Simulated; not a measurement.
Results of a calculation; reference values are marked as such.
The nickel ion Ni2+, configuration [Ne] 3s1.75 3p6 3d8.25 (fractional occupations, a model configuration).

Level of theory: scalar-relativistic Kohn-Sham, exchange-only r2SCAN, spin-polarised, spherical densities, finite nucleus; open shells are filled with parallel spins first; meta-GGA in the generalised Kohn-Sham scheme; Fermi nuclear charge, rms radius 3.7757 fm (a radial shooting solver on a logarithmic mesh with Libxc functionals).

Energy parts (hartree):
| part | energy |
|---|---|
| total | -1517.62461 |
| kinetic | 1539.84617 |
| electron-nucleus | -3626.38752 |
| Hartree | 630.67117 |
| exchange | -61.75443 |

Orbitals (lengths in bohr, moments of r in powers of bohr; r(90%) holds 90 % of the orbital's charge):
orbital  occ.  eigenvalue (hartree)  <1/r>  r(90%)     <r^2>
1s up       1             -303.5498  28.09  0.0966  0.003937
1s down     1             -303.5439  28.09  0.0966  0.003937
2s up       1             -37.19299  6.088   0.379   0.07060
2s down     1             -37.13773  6.093   0.378   0.07046
2p up       3             -32.02688  5.958   0.352   0.05689
2p down     3             -31.98293  5.962   0.352   0.05676
3s up       1              -4.99563  1.919    1.11    0.6297
3s down  0.75              -4.86384  1.910    1.11    0.6349
3p up       3              -3.47087  1.770    1.20    0.7102
3p down     3              -3.34275  1.759    1.21    0.7196
3d up       5              -1.06237  1.402    1.63     1.168
3d down  3.25              -0.94951  1.369    1.72     1.276

The highest occupied level is 3d down at -25.837 eV. Spin moment in Bohr magnetons: 2. Summed over all electrons, <r^2> = 15.87 bohr^2, which gives a Langevin (diamagnetic) susceptibility term of -12.6 x 10^-6 cm^3/mol. The spin density at the nucleus is 31.31 e/bohr^3 (1s 0.41, 2s -1.33, 3s 32.22). The electron density at the nucleus is 1.973e+04 e/bohr^3 (large components only). The density falls to 0.001 e/bohr^3 at r = 2.97 bohr.

Run time: the calculation behind this took 0.1 s of wall time on one thread (processor not recorded).
